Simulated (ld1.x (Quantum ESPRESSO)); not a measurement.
**At: TM pseudisation with LDA (PZ), scalar-relativistic reference atom.**

astatine (At), norm-conserving Troullier–Martins (Kleinman–Bylander form), made with ld1.x (Quantum ESPRESSO) 7.5 (LDA (PZ), scalar-relativistic). Core [Xe] 4f14, reference 5d10 6s2 6p2 (charge +3). Waves: 6s (bound): rc 1.35 bohr; 6p (bound): rc 2.05 bohr; 5d (bound): rc 1.45 bohr. Local part: all-electron potential smoothed inside 1.75 bohr (lloc = -1). Core correction: none.

Task: Estimate the cutoffs (Ry, on a coarse ladder) from which the occupation-weighted sum of valence levels, in a spherical-Bessel basis at the reference potential, stays within 10 and 1 mRy of its value at 400 Ry.

Result: 110 Ry and 200 Ry.

Task: What does a ghost test show?

Result: Ghost state, extra bound levels that the all-electron valence spectrum of the same l lacks: s at -71.9 eV. A true bound ghost makes a file unfit for plane-wave use. The logarithmic derivative shows an extra or strongly shifted pseudo pole above the reference energy (p near -1.02 Ry).

Task: Tests: 5d10 6s2 6p5; 5d10 6s2 6p4; 5d10 6s2 6p3; 5d9 6s2 6p6; 5d10 6s1 6p6; 5d10 6s2 6p5.3; 5d10 6s2 6p4.5. Which has the largest error in its energy relative to the reference configuration, and how large is it?

Result: 5d9 6s2 6p6, with -427 meV (all-electron minus pseudo) on -22.91 eV.

The run behind this took 3.5 s (wall time) on one thread (processor not recorded).
